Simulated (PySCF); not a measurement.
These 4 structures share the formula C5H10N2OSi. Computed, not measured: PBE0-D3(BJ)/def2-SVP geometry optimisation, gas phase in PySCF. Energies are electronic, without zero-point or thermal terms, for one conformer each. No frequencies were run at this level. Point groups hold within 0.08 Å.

Question: Rank from lowest to highest electronic energy at this level (kJ/mol).
A. `[CH3:1][CH2:2][O:3][SiH2:4][n:5]1[cH:6][cH:7][n:8][cH:9]1` with C1–C2–O3–Si4 174°, C2–O3–Si4–N5 -56°, O3–Si4–N5–C6 -66°
B. `[CH3:1][O:2][C@:3]1([C:4]#[N:5])[CH2:6][CH2:7][NH:8][SiH2:9]1` with C1–O2–C3–C4 60°, O2–C3–C6–C7 -68°, C3–C6–C7–N8 -45°, C6–C7–N8–Si9 25°, C7–N8–Si9–C3 0°
C. `[CH3:1][O:2][CH2:3][c:4]1[cH:5][n:6][cH:7][n:8]1[SiH3:9]` with C1–O2–C3–C4 73°, O2–C3–C4–C5 -138°
D. `[CH3:1][NH:2][Si@@H:3]([NH2:4])[c:5]1[cH:6][cH:7][cH:8][o:9]1` with C1–N2–Si3–N4 104°, N2–Si3–N4–H -83° and 127°, N2–Si3–C5–C6 26°

Answer: A (0.0), D (48.3), C (135.9), B (197.3).

As drawn, the lowest has an aromatic ring and an Si–O bond, which the highest lacks; the highest has a C≡N group, an N–H bond and an Si–C bond, which the lowest lacks.

| SMILES | E (Eh) | E rel (kJ/mol) | dipole (D) | point group | A, B, C (MHz) |
| --- | --- | --- | --- | --- | --- |
| CCO[SiH2]n1ccnc1 | -669.90613 | 0.0 | 2.93 | C1 | 2634, 785.3, 708.9 |
| CN[Si@@H](N)c1ccco1 | -669.88772 | 48.3 | 0.77 | C1 | 2703, 862.5, 680.0 |
| COCc1cncn1[SiH3] | -669.85437 | 135.9 | 2.79 | C1 | 1896, 1310, 899.2 |
| CO[C@]1(C#N)CCN[SiH2]1 | -669.83100 | 197.3 | 4.42 | C1 | 1956, 1204, 1006 |

Q: How do the relative energies change in single points at CAM-B3LYP/pcSseg-1 (no added dispersion term) on the same geometries?

A: 
```
                SMILES  PBE0-D3(BJ)/def2-SVP (kJ/mol)  CAM-B3LYP/pcSseg-1 (kJ/mol)  shift
      CCO[SiH2]n1ccnc1                            0.0                          0.0    0.0
   CN[Si@@H](N)c1ccco1                           48.3                         52.2   +3.9
      COCc1cncn1[SiH3]                          135.9                        153.6  +17.7
CO[C@]1(C#N)CCN[SiH2]1                          197.3                        195.7   -1.6
```

Each column counts from its own lowest isomer. The order is unchanged; the largest shift is 17.7 kJ/mol.

Q: As an exercise, what shares would exp(−E/RT) give at 2000 K from these electronic energies alone (no entropy, no degeneracies)?

A: RT = 16.629 kJ/mol: CCO[SiH2]n1ccnc1 94.8 %, CN[Si@@H](N)c1ccco1 5.2 %, COCc1cncn1[SiH3] under 0.1 %, CO[C@]1(C#N)CCN[SiH2]1 under 0.1 %.

Wall-clock times with 19 atoms in the input: CAM-B3LYP/pcSseg-1 NMR shielding (4 runs), 83 s to 2.2 min each; PBE0-D3(BJ)/def2-SVP geometry optimisation (4 runs), 3.3 to 12 min each. They ran on one thread of various AMD EPYC, Arm Neoverse and Intel Xeon processors. The times give a sense of scale, and aren't a controlled comparison. The hosts were shared with other jobs.
